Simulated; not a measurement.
C$_{2}$H$_{8}$BNO, closed shell: a trajectory.

in.yaml

```yaml
crystal:
  periodic: [false, false, false]
  atoms:
    - {symbol: B, position_ang: [0.187760, 0.543825, -1.077975]}
    - {symbol: O, position_ang: [0.244404, -1.160078, -1.445015]}
    - {symbol: N, position_ang: [0.191862, 0.820066, 0.331698]}
    - {symbol: C, position_ang: [0.508707, 0.040860, 1.481945]}
    - {symbol: C, position_ang: [-1.130046, 0.787352, -0.287905]}
    - {symbol: H, position_ang: [-0.321794, -1.630115, -0.820368]}
    - {symbol: H, position_ang: [0.834630, 0.988657, -1.979338]}
    - {symbol: H, position_ang: [1.143191, -1.488482, -1.327485]}
    - {symbol: H, position_ang: [0.115731, -0.996573, 1.440707]}
    - {symbol: H, position_ang: [1.593897, -0.022380, 1.611808]}
    - {symbol: H, position_ang: [0.091708, 0.488047, 2.390196]}
    - {symbol: H, position_ang: [-1.702026, 1.712697, -0.272337]}
    - {symbol: H, position_ang: [-1.757822, -0.083874, -0.045928]}
basis:
  gaussian: {orbitals: def2-SVP}
hamiltonian: {xc: pbe0, dispersion: d4}
md: {n_steps: 30, timestep: 1.0, temperature: 1000, ensemble: npt_langevin, seed: 783, pressure: 1.0, initial_velocities: maxwell_boltzmann}
```

Command:

```bash
dft run in.yaml --threads 8 --pin off --events-out ev --progress --plain --max-ram 19148MiB
```

Output of the program:

```
Error: invalid value for `basis.gaussian`: such a run doesn't read md.pressure; remove what it names
```

Hardware: 8 CPU threads of an Intel Xeon 6975P-C, shared host. Wall time 0.05 s; peak host memory 0.61 GiB.


The program refused the input. A pressure has no meaning for a molecule without a cell.